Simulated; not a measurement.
A nudged elastic band was laid between two geometries of C₃H₈BN (13 atoms, charge 0, multiplicity 1).

All numbers below come from an electronic-structure code, RKS PBE0-D4/def2-SVP.

- movable images: 5
- climbing image: yes
- spring: 5.0 eV/Å²
- optimiser: quadratic models (default)
- start path: IDPP
- force threshold: 0.03 eV/Å
- iteration limit: 60
- end points: relaxed

Image 0:

```xyz
13
Properties=species:S:1:pos:R:3
B -1.233 1.028 0.478
C -0.334 -0.227 0.409
C -0.447 -1.132 1.402
C 0.616 -0.445 -0.746
N 1.411 0.744 -0.996
H -1.937 1.206 1.446
H -1.279 1.835 -0.427
H 0.140 -2.059 1.422
H -1.144 -0.976 2.231
H 0.016 -0.781 -1.621
H 1.298 -1.279 -0.509
H 0.815 1.490 -1.348
H 2.098 0.561 -1.724
```

Image 6:

```xyz
13
Properties=species:S:1:pos:R:3
B -1.365 0.925 0.121
C -0.367 -0.242 0.299
C -0.421 -0.959 1.442
C 0.663 -0.546 -0.771
N 1.540 0.559 -1.102
H -2.170 1.168 0.991
H -1.378 1.599 -0.886
H 0.252 -1.805 1.634
H -1.146 -0.722 2.227
H 0.145 -0.854 -1.695
H 1.277 -1.412 -0.468
H 1.979 0.929 -0.261
H 1.012 1.325 -1.515
```

Problem. Which bonds break or form, and what moves?

Solution. No bond is made or broken. The dihedral C2–C4–N5–H12 goes from -68 to 53°.

Problem. What energy profile does the band end with?

Solution. It converged. The highest image is number 3 of 0 to 6, 0.048 eV above the first end and 0.138 eV above the last; the last end lies 0.091 eV below the first. A vibrational analysis at the climbing image gives one clearly imaginary mode, 251i cm⁻¹: a first-order saddle point.

| image | path coordinate (Å) | energy (eV) | dihedral C2–C4–N5–H12 (°) |
| --- | --- | --- | --- |
| 0 | 0.00 | 0.000 | -68 |
| 1 | 0.52 | 0.005 | -59 |
| 2 | 1.04 | 0.025 | -41 |
| 3 | 1.55 | 0.048 | -15 |
| 4 | 2.02 | 0.015 | 10 |
| 5 | 2.49 | -0.056 | 33 |
| 6 | 2.96 | -0.091 | 53 |

Problem. What is the geometry of the highest image?

Solution. 
```xyz
13
Properties=species:S:1:pos:R:3
B -1.402 0.886 0.146
C -0.361 -0.242 0.336
C -0.391 -0.957 1.480
C 0.672 -0.519 -0.728
N 1.611 0.585 -0.873
H -2.242 1.075 0.996
H -1.407 1.581 -0.847
H 0.323 -1.765 1.682
H -1.142 -0.758 2.251
H 0.127 -0.718 -1.672
H 1.214 -1.453 -0.488
H 1.263 1.425 -0.417
H 1.756 0.825 -1.850
```

Problem. What are the harmonic wavenumbers there?

Solution. 251i, 81, 193, 234, 334, 399, 532, 706, 782, 821, 856, 976, 994, 1007, 1018, 1130, 1194, 1198, 1245, 1339, 1399, 1430, 1496, 1634, 1682, 2565, 2655, 3003, 3042, 3139, 3247, 3555, 3643 cm⁻¹.

Time of the run: 3.2 min on 2 threads of Arm Neoverse V1, on a shared host, peak memory 0.24 GiB.
